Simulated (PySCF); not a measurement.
Two species compared at the same levels of theory.

First species: Cu(SMe2)(OH), C2H7CuOS (singlet state).
SMILES: `C[S](C)->[Cu][OH]`

Second species: C6H8OSSi.
Z-matrix (Å and degrees, PBE0-D3(BJ)/def2-SVP geometry), rows numbered from 1:
```
Si
O   1  1.6777
C   2  1.3531  1  128.63
C   3  1.3975  2  117.97  1  -178.29
C   4  1.3895  3  120.53  2  -179.94
C   5  1.4005  4  120.72  3     0.01
S   6  1.7686  5  123.37  4   179.94
C   6  1.3987  5  118.61  4    -0.04
C   8  1.3919  6  120.73  5     0.02
H   1  1.4936  2  110.54  3    59.73
H   1  1.4935  2  110.70  3   -61.21
H   1  1.4851  2  105.07  3   179.27
H   4  1.0914  3  118.56  2     0.06
H   5  1.0928  4  119.13  3  -179.99
H   7  1.3484  6   96.60  5    -0.28
H   8  1.0928  6  119.98  5   179.99
H   9  1.0935  3  120.38  2    -0.01
```

Levels: wB97X-D/def2-SVPD for dipole moment, HOMO energy, LUMO energy, HOMO–LUMO gap, static isotropic polarisability and electronic spatial extent ⟨r²⟩ about the centre of nuclear charge; TDDFT wB97X-D/def2-SVPD for lowest singlet excitation; TDA wB97X-D/def2-SVPD for lowest triplet excitation (Tamm–Dancoff); ΔSCF wB97X-D/def2-SVPD for vertical ionisation energy; PBE0-D3(BJ)/def2-SVP for rotational constant A and rotational constant C. Geometries: PBE0-D3(BJ)/def2-SVP. Each species is one conformer at its optimised geometry, gas phase, non-relativistic unless stated; the electronic structure was computed with PySCF and density fitting.

Dipoles, sizes and rotational constants follow the conformer. The torsions of the flexible species, by atom-mapped SMILES:
- `[SiH3:1][O:2][c:3]1[cH:4][cH:5][c:6]([SH:7])[cH:8][cH:9]1`: Si1–O2–C3–C4 -178°, H–S7–C6–C5 0°

Values for the first species:

```
Dipole moment                                                     : 6.96 D
HOMO energy                                                       : -7.95 eV
LUMO energy                                                       : 1.19 eV
HOMO–LUMO gap                                                     : 9.14 eV
Lowest singlet excitation                                         : 4.76 eV
Lowest triplet excitation (Tamm–Dancoff)                          : 4.53 eV
Static isotropic polarisability                                   : 74.1 au
Vertical ionisation energy                                        : 8.17 eV
Electronic spatial extent ⟨r²⟩ about the centre of nuclear charge : 952 bohr²
Rotational constant A                                             : 5.950 GHz
Rotational constant C                                             : 1.267 GHz
```

(1) Estimate the same properties for the second species, and the change in each.

Results:

(1) 
| property | first | second | second less first |
| --- | --- | --- | --- |
| dipole moment | 6.96 D | 1.06 D | -5.90 D |
| HOMO energy | -7.95 eV | -7.80 eV | +0.15 eV |
| LUMO energy | 1.19 eV | 1.11 eV | -0.08 eV |
| HOMO–LUMO gap | 9.14 eV | 8.91 eV | -0.23 eV |
| lowest singlet excitation | 4.76 eV | 4.71 eV | -0.05 eV |
| lowest triplet excitation (Tamm–Dancoff) | 4.53 eV | 3.83 eV | -0.70 eV |
| static isotropic polarisability | 74.1 au | 123.5 au | +49.4 au |
| vertical ionisation energy | 8.17 eV | 7.89 eV | -0.28 eV |
| electronic spatial extent ⟨r²⟩ about the centre of nuclear charge | 952 bohr² | 2312 bohr² | +1360 bohr² |
| rotational constant A | 5.950 GHz | 4.420 GHz | -1.530 GHz |
| rotational constant C | 1.267 GHz | 0.455 GHz | -0.812 GHz |

On the first: The vertical singlet–triplet gap S1 − T1 is 0.23 eV (TDDFT singlet less Tamm–Dancoff triplet; S1: HOMO→LUMO, weight 0.41; T1: HOMO−1→LUMO, weight 0.44). The ΔSCF ionisation energy exceeds −ε(HOMO) by 0.22 eV with wB97X-D.

On the second: S1 lies 4.20 eV below the HOMO–LUMO gap; its leading configuration is HOMO→LUMO, weight 0.88. No computed singlet falls in the visible range (750 to 380 nm, 1.65 to 3.26 eV); S1 lies 1.45 eV above its blue end.

Wall time of the runs with 12 to 17 atoms in the input: PBE0-D3(BJ)/def2-SVP geometry optimisation (2 runs), 56 s to 3.1 min each; TDDFT wB97X-D/def2-SVPD (2 runs), 1.8 to 4 min each. They ran on one thread of Arm Neoverse V1 or Intel Xeon at 2.7 GHz. This isn't a like-for-like benchmark. The hosts were shared with other jobs.
